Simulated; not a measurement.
Consider the substitution at a C–C bond: `C[CH2][Cd][OH]` + `NBCN` → `CNBCN` + `[CH3][Cd][OH]`.

Program: an electronic-structure code. Geometries: PBE0-D4/def2-TZVP. ΔE: electronic, gas phase. CCSD(T)/CBS is the MP2 limit (def2-TZVPP, def2-QZVPP) plus CCSD(T) − MP2 in def2-TZVPP, frozen cores. DFT in def2-TZVPP. B3LYP here is the variant with VWN-RPA as its local correlation; programs differ in this. Elements past krypton have def2 core potentials. For Cd outer-core shells are correlated without core-valence functions, which leaves a few kJ/mol of doubt a bond. Each species was taken in one conformer, which may not be the lowest.

`C[CH2][Cd][OH]`:

```xyz
10

C    -0.639    0.141    1.416
C    -0.878    0.226   -0.086
Cd    0.778   -0.281   -1.278
O     2.259   -0.840   -2.463
H     0.157    0.814    1.745
H    -1.541    0.414    1.976
H    -0.359   -0.867    1.731
H    -1.179    1.237   -0.374
H    -1.693   -0.437   -0.387
H     3.096   -0.408   -2.280
```

`NBCN`:

Z-matrix (Å, degrees):
```
C
B 1 1.576
N 1 1.459 2 113.3
H 1 1.100 2 105.8 3 -118.0
H 1 1.105 2 110.1 3 129.0
N 2 1.391 1 120.9 3 -162.4
H 2 1.200 1 121.3 3 18.4
H 3 1.011 1 110.9 2 53.9
H 3 1.012 1 111.4 2 173.0
H 6 1.007 2 123.5 1 1.5
H 6 1.005 2 123.0 1 -177.1
```

`CNBCN`:

Z-matrix (Å, degrees):
```
C
N 1 1.443
H 1 1.095 2 111.8
H 1 1.090 2 108.9 3 119.4
H 1 1.095 2 111.6 3 -121.1
B 2 1.388 1 126.9 3 -117.3
H 2 1.009 1 113.9 3 61.4
C 6 1.578 2 120.8 1 176.3
H 6 1.201 2 118.0 1 -2.4
N 8 1.460 6 113.0 2 150.4
H 8 1.105 6 110.7 2 21.3
H 8 1.100 6 105.6 2 -92.2
H 10 1.011 8 110.9 6 -56.4
H 10 1.012 8 111.3 6 -175.4
```

`[CH3][Cd][OH]`:

Cartesian coordinates in Å:
```
C -0.847 -1.008 -0.356
Cd 0.379 0.613 0.112
O 1.469 2.218 0.479
H -1.833 -0.872 0.089
H -0.409 -1.929 0.029
H -0.955 -1.093 -1.438
H 2.197 2.071 1.086
```

```tsv
level	ΔE (kJ/mol)
B3LYP-D4	12.1
B2PLYP	12.9
HF/def2-TZVPP	9.6
MP2/def2-QZVPP	16.6
```

Task: What does CCSD(T)/CBS give? (Best estimate.)

Result: The calculation gave: +13.9 kJ/mol. The listed levels differ from it by -1.8, -1.0, -4.3, 2.7 kJ/mol.

Largest T1 diagnostic among the species: 0.014.

In def2-TZVPP, CCSD(T) changes the Hartree–Fock value by +3.8 kJ/mol (the triples alone add +0.3 kJ/mol) and MP2 changes it by +6.7 kJ/mol.

CCSD(T)/CBS has its own doubt, a few kJ/mol and more with outer-core shells, so smaller differences from it don't rank the levels.

Wall times of runs on species here (7 to 14 atoms): PBE0-D4/def2-TZVPP single point (4 runs), 1.2 to 3.4 s each; B3LYP-D4/def2-TZVPP single point (4 runs), 1.7 to 5.5 s each; MP2/def2-QZVPP single point (4 runs), 6.5 to 28 s each; PBE0-D4/def2-TZVP relaxation (4 runs), 13 to 65 s each; PBE0-D4/def2-TZVP vibrational analysis (3 runs), 28 s to 2.8 min each; CCSD(T)/def2-TZVPP single point (4 runs), 56 s to 3.3 min each. They ran on 2 to 4 threads of Arm Neoverse V2 or Intel Xeon Platinum 8259CL. The hosts were shared, and the program was a development build.
